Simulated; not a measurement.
A nudged elastic band was laid between two geometries of BrH3SSi2 (7 atoms, charge 0, multiplicity 1).

Level of theory: RKS B3LYP-D4/def2-SVP.

- movable images: 9
- climbing image: yes
- spring: 5.0 eV/Å²
- optimiser: quadratic models (default)
- start path: through a guess of the saddle point
- force threshold: 0.05 eV/Å
- iteration limit: 60
- end points: relaxed

First end point:

```xyz
7
Properties=species:S:1:pos:R:3
Br -2.670 1.027 -0.251
Si -0.612 0.344 -0.799
Si 0.894 -0.212 0.784
S -0.139 -1.729 -0.421
H -0.308 0.835 -2.164
H 0.531 -0.195 2.225
H 2.365 -0.138 0.580
```

Last end point:

```xyz
7
Properties=species:S:1:pos:R:3
Br -2.613 0.419 -0.427
Si -0.382 0.655 -0.402
Si 1.070 0.504 1.422
S 0.545 -1.426 -0.096
H 0.012 1.017 -1.794
H -0.149 0.027 2.210
H 1.579 -1.265 -0.958
```

(1) Which bonds break or form, and what moves?

(2) Give the energies along the band, and the barrier.

(3) What is the geometry of the highest image?

(4) What are the harmonic wavenumbers there?

The band took 8 iterations and roughly 4 core-minutes.

## Answers

(1) Bonds broken: Si3–H7. Bonds formed: S4–H7.

(2) The run converged. The highest image is number 5 of 0 to 10, 1.85 eV above the first end and 0.72 eV above the last; the last end lies 1.13 eV above the first. A vibrational analysis at the climbing image gives one clearly imaginary mode, 893i cm⁻¹: a first-order saddle point. The orbitals stay closed-shell, which can raise the energy where a bond breaks towards radicals; this wasn't checked here.

```json
{"image": "0", "path coordinate (Å)": "0.00", "energy (eV)": "0.00", "Si3–H7 (Å)": "1.49", "S4–H7 (Å)": "3.13"}
{"image": "1", "path coordinate (Å)": "0.36", "energy (eV)": "0.06", "Si3–H7 (Å)": "1.48", "S4–H7 (Å)": "3.01"}
{"image": "2", "path coordinate (Å)": "0.71", "energy (eV)": "0.37", "Si3–H7 (Å)": "1.47", "S4–H7 (Å)": "2.73"}
{"image": "3", "path coordinate (Å)": "1.07", "energy (eV)": "0.95", "Si3–H7 (Å)": "1.47", "S4–H7 (Å)": "2.42"}
{"image": "4", "path coordinate (Å)": "1.43", "energy (eV)": "1.54", "Si3–H7 (Å)": "1.51", "S4–H7 (Å)": "2.09"}
{"image": "5", "path coordinate (Å)": "1.78", "energy (eV)": "1.85", "Si3–H7 (Å)": "1.65", "S4–H7 (Å)": "1.71"}
{"image": "6", "path coordinate (Å)": "2.14", "energy (eV)": "1.69", "Si3–H7 (Å)": "1.98", "S4–H7 (Å)": "1.42"}
{"image": "7", "path coordinate (Å)": "2.50", "energy (eV)": "1.58", "Si3–H7 (Å)": "2.27", "S4–H7 (Å)": "1.37"}
{"image": "8", "path coordinate (Å)": "2.86", "energy (eV)": "1.41", "Si3–H7 (Å)": "2.53", "S4–H7 (Å)": "1.35"}
{"image": "9", "path coordinate (Å)": "3.22", "energy (eV)": "1.21", "Si3–H7 (Å)": "2.78", "S4–H7 (Å)": "1.35"}
{"image": "10", "path coordinate (Å)": "3.58", "energy (eV)": "1.13", "Si3–H7 (Å)": "3.01", "S4–H7 (Å)": "1.36"}
```

(3) 
```xyz
7
Properties=species:S:1:pos:R:3
Br -2.591 0.620 -0.127
Si -0.451 0.387 -0.731
Si 1.159 0.423 0.973
S 0.299 -1.602 -0.537
H -0.289 1.002 -2.069
H 0.273 0.091 2.157
H 1.661 -0.990 0.288
```

(4) 893i, 118, 147, 298, 362, 430, 485, 551, 601, 633, 768, 817, 1593, 2077, 2254 cm⁻¹.

Run time: 2.1 min on 2 threads of Intel(R) Xeon(R) 6975P-C (Granite Rapids), with other jobs on the host, peak memory 0.26 GiB.
